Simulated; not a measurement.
La, 57 electrons, occupied as [Xe] 5d1 6s2.

Calculated with a radial shooting solver on a logarithmic mesh with Libxc functionals: non-relativistic Kohn-Sham, PBE, spin-unpolarised, spherical densities, point nucleus; relativity is left out, which matters for an element this heavy.

Energy parts (eV):
part                      energy
total                 -223767.81
kinetic                223693.13
electron-nucleus      -529604.95
Hartree                 87491.24
exchange-correlation    -5347.23

Orbitals (lengths in bohr, moments of r in powers of bohr):
1s: occ. 2; eigenvalue (eV) -36924.60; <r> 0.02665
2s: occ. 2; eigenvalue (eV) -5714.171; <r> 0.1142
2p: occ. 6; eigenvalue (eV) -5398.383; <r> 0.09711
3s: occ. 2; eigenvalue (eV) -1221.790; <r> 0.2998
3p: occ. 6; eigenvalue (eV) -1086.026; <r> 0.2897
3d: occ. 10; eigenvalue (eV) -833.2674; <r> 0.2605
4s: occ. 2; eigenvalue (eV) -245.6344; <r> 0.6840
4p: occ. 6; eigenvalue (eV) -195.4308; <r> 0.7057
4d: occ. 10; eigenvalue (eV) -107.7034; <r> 0.7635
5s: occ. 2; eigenvalue (eV) -35.9558; <r> 1.625
5p: occ. 6; eigenvalue (eV) -22.3655; <r> 1.824
5d: occ. 1; eigenvalue (eV) -3.7294; <r> 2.855
6s: occ. 2; eigenvalue (eV) -3.4754; <r> 4.610

The highest occupied level is 6s at -3.475 eV. For comparison, the ionisation energy in NIST's Atomic Spectra Database is 5.577 eV (measured). In exact Kohn-Sham theory the highest level is minus the ionisation energy, but local and semilocal functionals leave it too shallow, through self-interaction and a potential that decays too fast; potentials with the right tail come closer.

Beside tabulated values, note that spin-unpolarised runs miss the spin-polarisation part of the exchange energy of open shells.

Cost: the calculation behind this needed 0.11 s of wall time on one thread (processor not recorded).
